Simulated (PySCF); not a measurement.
PySCF input for Si(Cl)(H)2(NHMe) (CH6ClNSi), SMILES CN[SiH2]Cl, PBE/def2-TZVP. Geometry optimised at B3LYP-D3(BJ)/def2-SVP. The values are those of a single conformer.

```python
import numpy as np
from pyscf import gto, scf, dft, lo
from pyscf.data import radii
from pyscf.prop.polarizability import rks as pol

mol = gto.M(
    atom='''
    Si    0.37797242   -0.76087939    0.12834908
    Cl    1.46662819    1.00916063   -0.17760746
    N    -1.27053850   -0.51531079    0.53836548
    C    -2.27661679    0.00356553   -0.37483866
    H     0.44597470   -1.50118932   -1.15600471
    H     1.02287881   -1.47668244    1.25639711
    H    -1.47942153   -0.33763591    1.51722013
    H    -2.33083224    1.10869200   -0.39138004
    H    -2.05127058   -0.32784691   -1.40121889
    H    -3.27815188   -0.38297432   -0.12210053
    ''',
    basis='def2-TZVP',
    charge=0,
    spin=0,
    max_memory=1600,
    verbose=4,
)
mf = dft.RKS(mol, xc='pbe').density_fit(auxbasis='def2-universal-jkfit')
mf.grids.level = 3
mf.conv_tol = 1e-10
mf.max_cycle = 100
mf.kernel()
mf.analyze()

# [left out here: the lines that compute and print the populations, bond orders and multipoles]
```

Log of the run:

```
[...]
MO #75  energy= 0.981830171516661  occ= 0
MO #76  energy= 1.00073491392278   occ= 0
MO #77  energy= 1.02389077647429   occ= 0
MO #78  energy= 1.03855591039909   occ= 0
MO #79  energy= 1.13529418003923   occ= 0
MO #80  energy= 1.16200725425485   occ= 0
MO #81  energy= 1.19274782579183   occ= 0
MO #82  energy= 1.23369683869997   occ= 0
MO #83  energy= 1.24930974645889   occ= 0
MO #84  energy= 1.26324085956844   occ= 0
MO #85  energy= 1.32003926278034   occ= 0
MO #86  energy= 1.36300686506173   occ= 0
MO #87  energy= 1.39806159888995   occ= 0
MO #88  energy= 1.43074214049312   occ= 0
MO #89  energy= 1.44618465758631   occ= 0
MO #90  energy= 1.46201024344243   occ= 0
MO #91  energy= 1.47501432795228   occ= 0
MO #92  energy= 1.50211347153095   occ= 0
MO #93  energy= 1.51277055245159   occ= 0
MO #94  energy= 1.58375390496785   occ= 0
MO #95  energy= 1.60140793859335   occ= 0
MO #96  energy= 1.63426802956939   occ= 0
MO #97  energy= 1.68099413605984   occ= 0
MO #98  energy= 1.70090855700652   occ= 0
MO #99  energy= 1.74562905045239   occ= 0
MO #100 energy= 1.75343503975844   occ= 0
MO #101 energy= 1.78787174838785   occ= 0
MO #102 energy= 1.80278411756701   occ= 0
MO #103 energy= 1.8240297247832    occ= 0
MO #104 energy= 1.85387116771371   occ= 0
MO #105 energy= 1.89283113160252   occ= 0
MO #106 energy= 1.91259684133429   occ= 0
MO #107 energy= 1.92283826222936   occ= 0
MO #108 energy= 1.97172741027678   occ= 0
MO #109 energy= 1.99354888328412   occ= 0
MO #110 energy= 2.00715129331348   occ= 0
MO #111 energy= 2.02439876915914   occ= 0
MO #112 energy= 2.04954402747602   occ= 0
MO #113 energy= 2.07198240050855   occ= 0
MO #114 energy= 2.10010079354251   occ= 0
MO #115 energy= 2.13163598421977   occ= 0
MO #116 energy= 2.15597737856275   occ= 0
MO #117 energy= 2.17674862099173   occ= 0
MO #118 energy= 2.19403786157159   occ= 0
MO #119 energy= 2.19653265476874   occ= 0
MO #120 energy= 2.23001287815352   occ= 0
MO #121 energy= 2.25288270947376   occ= 0
MO #122 energy= 2.25636939235526   occ= 0
MO #123 energy= 2.27932717857429   occ= 0
MO #124 energy= 2.30140784387544   occ= 0
MO #125 energy= 2.41768506511111   occ= 0
MO #126 energy= 2.43076399044361   occ= 0
MO #127 energy= 2.45384666933045   occ= 0
MO #128 energy= 2.47669509911411   occ= 0
MO #129 energy= 2.50662704806552   occ= 0
MO #130 energy= 2.52503401749729   occ= 0
MO #131 energy= 2.58540913273438   occ= 0
MO #132 energy= 2.63566080091669   occ= 0
MO #133 energy= 2.67170130808033   occ= 0
MO #134 energy= 2.74988218193462   occ= 0
MO #135 energy= 2.79590509031785   occ= 0
MO #136 energy= 2.83981165902933   occ= 0
MO #137 energy= 2.94363666305602   occ= 0
MO #138 energy= 3.01244385239345   occ= 0
MO #139 energy= 3.04277747346621   occ= 0
MO #140 energy= 3.1418725817813    occ= 0
MO #141 energy= 3.1849126868306    occ= 0
MO #142 energy= 3.19223119373675   occ= 0
MO #143 energy= 3.33600113995679   occ= 0
MO #144 energy= 3.36573250280932   occ= 0
MO #145 energy= 3.44338936342267   occ= 0
MO #146 energy= 3.48855121753094   occ= 0
MO #147 energy= 3.71634787230107   occ= 0
MO #148 energy= 3.96773014454272   occ= 0
MO #149 energy= 4.01414164006427   occ= 0
MO #150 energy= 4.11432627822274   occ= 0
MO #151 energy= 4.20580877583695   occ= 0
MO #152 energy= 4.27792903224352   occ= 0
MO #153 energy= 4.31606714796201   occ= 0
MO #154 energy= 4.62158464918432   occ= 0
MO #155 energy= 4.7503787110309    occ= 0
MO #156 energy= 4.77184254991675   occ= 0
MO #157 energy= 4.83393493924341   occ= 0
MO #158 energy= 4.95705325626807   occ= 0
MO #159 energy= 5.0327788841675    occ= 0
MO #160 energy= 5.15065509994096   occ= 0
MO #161 energy= 5.20331780190779   occ= 0
MO #162 energy= 5.51807647947948   occ= 0
MO #163 energy= 6.07419379749778   occ= 0
MO #164 energy= 6.09058402234644   occ= 0
MO #165 energy= 6.48185588918281   occ= 0
MO #166 energy= 10.5599366594556   occ= 0
MO #167 energy= 10.5719747969035   occ= 0
MO #168 energy= 10.6484469178901   occ= 0
MO #169 energy= 11.2076101100648   occ= 0
MO #170 energy= 22.025409763206    occ= 0
MO #171 energy= 24.6832331185756   occ= 0
MO #172 energy= 31.6974660540532   occ= 0
 ** Mulliken pop on meta-lowdin orthogonal AOs  **
 ** Mulliken pop  **
pop of  0 Si 1s           1.99998
pop of  0 Si 2s           1.99957
pop of  0 Si 3s           1.03655
pop of  0 Si 4s           0.00581
pop of  0 Si 5s           0.00031
pop of  0 Si 2px          1.99979
pop of  0 Si 2py          1.99978
pop of  0 Si 2pz          1.99980
pop of  0 Si 3px          0.60412
pop of  0 Si 3py          0.67877
pop of  0 Si 3pz          0.85919
pop of  0 Si 4px          0.01113
pop of  0 Si 4py          0.01326
pop of  0 Si 4pz          0.00959
pop of  0 Si 5px          0.00147
pop of  0 Si 5py          0.00043
pop of  0 Si 5pz          0.00058
pop of  0 Si 6px          0.00019
pop of  0 Si 6py          0.00006
pop of  0 Si 6pz          0.00009
pop of  0 Si 3dxy         0.01905
pop of  0 Si 3dyz         0.01261
pop of  0 Si 3dz^2        0.00652
pop of  0 Si 3dxz         0.00549
pop of  0 Si 3dx2-y2      0.01008
pop of  0 Si 4dxy         0.00227
pop of  0 Si 4dyz         0.00205
pop of  0 Si 4dz^2        0.00175
pop of  0 Si 4dxz         0.00172
pop of  0 Si 4dx2-y2      0.00155
pop of  0 Si 4f-3         0.00066
pop of  0 Si 4f-2         0.00045
pop of  0 Si 4f-1         0.00110
pop of  0 Si 4f+0         0.00022
pop of  0 Si 4f+1         0.00024
pop of  0 Si 4f+2         0.00040
pop of  0 Si 4f+3         0.00104
pop of  1 Cl 1s           1.99999
pop of  1 Cl 2s           1.99964
pop of  1 Cl 3s           1.87674
pop of  1 Cl 4s           0.00202
pop of  1 Cl 5s           0.00023
pop of  1 Cl 2px          1.99989
pop of  1 Cl 2py          1.99988
pop of  1 Cl 2pz          1.99989
pop of  1 Cl 3px          1.82788
pop of  1 Cl 3py          1.66922
pop of  1 Cl 3pz          1.92888
pop of  1 Cl 4px          0.00123
pop of  1 Cl 4py          0.00172
pop of  1 Cl 4pz          0.00164
pop of  1 Cl 5px          0.00035
pop of  1 Cl 5py          0.00066
pop of  1 Cl 5pz          0.00016
pop of  1 Cl 6px          0.00011
pop of  1 Cl 6py          0.00010
pop of  1 Cl 6pz          0.00015
pop of  1 Cl 3dxy         0.00664
pop of  1 Cl 3dyz         0.00251
pop of  1 Cl 3dz^2        0.00251
pop of  1 Cl 3dxz         0.00108
pop of  1 Cl 3dx2-y2      0.00438
pop of  1 Cl 4dxy         0.00041
pop of  1 Cl 4dyz         0.00021
pop of  1 Cl 4dz^2        0.00018
pop of  1 Cl 4dxz         0.00015
pop of  1 Cl 4dx2-y2      0.00045
pop of  1 Cl 4f-3         0.00026
pop of  1 Cl 4f-2         0.00018
pop of  1 Cl 4f-1         0.00024
pop of  1 Cl 4f+0         0.00012
pop of  1 Cl 4f+1         0.00009
pop of  1 Cl 4f+2         0.00007
pop of  1 Cl 4f+3         0.00057
pop of  2 N 1s            1.99990
pop of  2 N 2s            1.30361
pop of  2 N 3s            0.00204
pop of  2 N 4s            0.00179
pop of  2 N 5s            0.00014
pop of  2 N 2px           1.31876
pop of  2 N 2py           1.67449
pop of  2 N 2pz           1.20729
pop of  2 N 3px           0.00328
pop of  2 N 3py           0.01740
pop of  2 N 3pz           0.00143
pop of  2 N 4px           0.00111
pop of  2 N 4py           0.00041
pop of  2 N 4pz           0.00047
pop of  2 N 3dxy          0.00130
pop of  2 N 3dyz          0.00079
pop of  2 N 3dz^2         0.00126
pop of  2 N 3dxz          0.00039
pop of  2 N 3dx2-y2       0.00220
pop of  2 N 4dxy          0.00027
pop of  2 N 4dyz          0.00007
pop of  2 N 4dz^2         0.00013
pop of  2 N 4dxz          0.00026
pop of  2 N 4dx2-y2       0.00039
pop of  2 N 4f-3          0.00036
pop of  2 N 4f-2          0.00012
pop of  2 N 4f-1          0.00017
pop of  2 N 4f+0          0.00042
pop of  2 N 4f+1          0.00022
pop of  2 N 4f+2          0.00023
pop of  2 N 4f+3          0.00042
pop of  3 C 1s            1.99985
pop of  3 C 2s            1.02759
pop of  3 C 3s            0.00251
pop of  3 C 4s            0.00093
pop of  3 C 5s            0.00005
pop of  3 C 2px           1.02952
pop of  3 C 2py           1.11423
pop of  3 C 2pz           1.04852
pop of  3 C 3px           0.00290
pop of  3 C 3py           0.00302
pop of  3 C 3pz           0.00291
pop of  3 C 4px           0.00057
pop of  3 C 4py           0.00019
pop of  3 C 4pz           0.00036
pop of  3 C 3dxy          0.00139
pop of  3 C 3dyz          0.00155
pop of  3 C 3dz^2         0.00094
pop of  3 C 3dxz          0.00130
pop of  3 C 3dx2-y2       0.00185
pop of  3 C 4dxy          0.00006
pop of  3 C 4dyz          0.00010
pop of  3 C 4dz^2         0.00025
pop of  3 C 4dxz          0.00012
pop of  3 C 4dx2-y2       0.00013
pop of  3 C 4f-3          0.00075
pop of  3 C 4f-2          0.00003
pop of  3 C 4f-1          0.00040
pop of  3 C 4f+0          0.00030
pop of  3 C 4f+1          0.00032
pop of  3 C 4f+2          0.00013
pop of  3 C 4f+3          0.00004
pop of  4 H 1s            1.08520
pop of  4 H 2s            0.00372
pop of  4 H 3s            0.00108
pop of  4 H 2px           0.00019
pop of  4 H 2py           0.00092
pop of  4 H 2pz           0.00326
pop of  5 H 1s            1.08004
pop of  5 H 2s            0.00383
pop of  5 H 3s            0.00084
pop of  5 H 2px           0.00097
pop of  5 H 2py           0.00082
pop of  5 H 2pz           0.00238
pop of  6 H 1s            0.75374
pop of  6 H 2s            0.00494
pop of  6 H 3s            0.00400
pop of  6 H 2px           0.00035
pop of  6 H 2py           0.00148
pop of  6 H 2pz           0.00055
pop of  7 H 1s            0.88376
pop of  7 H 2s            0.00398
pop of  7 H 3s            0.00266
pop of  7 H 2px           0.00012
pop of  7 H 2py           0.00069
pop of  7 H 2pz           0.00015
pop of  8 H 1s            0.87043
pop of  8 H 2s            0.00392
pop of  8 H 3s            0.00251
pop of  8 H 2px           0.00008
pop of  8 H 2py           0.00010
pop of  8 H 2pz           0.00061
pop of  9 H 1s            0.87330
pop of  9 H 2s            0.00400
pop of  9 H 3s            0.00255
pop of  9 H 2px           0.00052
pop of  9 H 2py           0.00013
pop of  9 H 2pz           0.00018
 [note: PySCF takes these on meta-Lowdin orbitals]
 ** Mulliken atomic charges  **
charge of    0Si =      0.71231
charge of    1Cl =     -0.33041
charge of    2N =     -0.54111
charge of    3C =     -0.24279
charge of    4H =     -0.09438
charge of    5H =     -0.08889
charge of    6H =      0.23495
charge of    7H =      0.10865
charge of    8H =      0.12234
charge of    9H =      0.11933
Dipole moment(X, Y, Z, Debye): -2.03420, -0.59175,  0.62337
Mulliken charges [ 0.352  -0.2609 -0.3603 -0.2761 -0.0226 -0.0224  0.21    0.1271  0.1264
  0.1269] spin [0. 0. 0. 0. 0. 0. 0. 0. 0. 0.]
lowdin charges [-0.1317  0.1585 -0.1184 -0.3612 -0.0331 -0.0344  0.174   0.1099  0.1219
  0.1145] spin [0. 0. 0. 0. 0. 0. 0. 0. 0. 0.]
meta_lowdin charges [ 0.7123 -0.3304 -0.5411 -0.2428 -0.0944 -0.0889  0.2349  0.1087  0.1223
  0.1193] spin [0. 0. 0. 0. 0. 0. 0. 0. 0. 0.]
IAO charges [ 0.8574 -0.3532 -0.647  -0.3155 -0.125  -0.1187  0.2676  0.1352  0.1512
  0.148 ] spin [0. 0. 0. 0. 0. 0. 0. 0. 0. 0.]
bond order Si1-Cl2: Mayer 1.126, Wiberg (Lowdin) 1.787
bond order Si1-N3: Mayer 1.257, Wiberg (Lowdin) 1.519
bond order Si1-C4: Mayer 0.040, Wiberg (Lowdin) 0.200
bond order N3-C4: Mayer 0.988, Wiberg (Lowdin) 1.414
bond order Si1-H5: Mayer 0.927, Wiberg (Lowdin) 0.933
bond order Si1-H6: Mayer 0.931, Wiberg (Lowdin) 0.935
bond order Si1-H7: Mayer 0.021, Wiberg (Lowdin) 0.101
bond order N3-H7: Mayer 0.907, Wiberg (Lowdin) 0.885
bond order C4-H8: Mayer 0.960, Wiberg (Lowdin) 0.929
bond order C4-H9: Mayer 0.964, Wiberg (Lowdin) 0.915
bond order C4-H10: Mayer 0.962, Wiberg (Lowdin) 0.925
dipole / D [-2.0342 -0.5917  0.6234] traceless quadrupole (Buckingham) / D A [[ 0.9562 -2.9915 -0.8271]
 [-2.9915 -3.1994  0.4002]
 [-0.8271  0.4002  2.2432]]
ESP charges [ 0.1411 -0.1558 -0.4315 -0.2382  0.0155 -0.0103  0.3305  0.1088  0.1427
  0.0971]
Isotropic polarizability 59.4562420982
Polarizability anisotropy 14.4608815049
 [note: in bohr^3; PySCF takes this anisotropy from the diagonal elements only. The tensor is not diagonal in this frame, so the full, rotation-invariant anisotropy is larger]
```

Self-consistency was reached.
